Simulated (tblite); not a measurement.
Compound: CH10GeOSi2.
Atom-mapped SMILES: `[CH3:1][O:2][Si@H:3]([SiH3:4])[GeH3:5]` (hydrogens: H6, H7, H8 on C1; H9 on Si3; H10, H11, H12 on Si4; H13, H14, H15 on Ge5)

Computed with GFN2-xTB (tblite), gas phase: nudged elastic band of 9 images (0 to 8), spring 0.2 eV/Å², climbing image at the end, force threshold 0.05 eV/Å. No saddle search or frequency run followed, so the top image need not be a first-order saddle, and its height can exceed the method's true barrier by a kcal/mol or more.

The band describes a rotation about Si3–O2 (oxygen-bound silicon, silyl ether oxygen), followed by the dihedral Si4–Si3–O2–C1, from the optimised start (169°) to a second optimised geometry at -56°.

Problem. Give the energy profile along the converged band.

Solution. 
```
image  dihedral (°)  E (kJ/mol)  Si3–O2 (Å)  Si4···C1 (Å)  largest true force (eV/Å)
    0           169        0.00       1.629          4.44                       0.01
    1          -177        1.11       1.628          4.45                       0.04
    2          -161        4.30       1.629          4.43                       0.06
    3          -141        8.68       1.631          4.37                       0.06
    4          -114       10.20       1.632          4.29                       0.03
    5           -89        5.87       1.632          4.13                       0.06
    6           -73        2.04       1.632          3.94                       0.05
    7           -62        0.58       1.632          3.77                       0.04
    8           -56       -0.43       1.631          3.79                       0.01
```

Barriers of this band. The top is image 4 at -114°: 10.20 kJ/mol forward and 10.63 kJ/mol back; the end lies 0.43 kJ/mol below the start. The central bond is 0.003 Å longer at the top than at the start.

Problem. What rate follows at 298 K for crossing this barrier forward?

Solution. Taking the electronic barrier for the free energy of activation (no zero-point or entropy terms, transmission 1), rate = (kT/h)·exp(−ΔE/kT) ≈ 1 × 10^11 s⁻¹, whose inverse is 1 × 10^-11 s. An error of 1 kcal/mol in the barrier changes this by a factor of 5, and the method and the loose band can each miss by that much or more.

Problem. How long is the path, and how are the images spaced?

Solution. Cartesian distances between aligned neighbours (all atoms, Å): 0.67, 0.66, 0.66, 0.64, 0.69, 0.66, 0.59, 0.37; the sum is 4.93 Å, and the top lies 53 % of the way along.

What follows is the cost of the whole band run. Hardware: one thread of an Intel Xeon Platinum 8259CL at 2.50 GHz, no GPU (shared host). Cost: 5.3 s wall, 0.19 GiB resident at most.
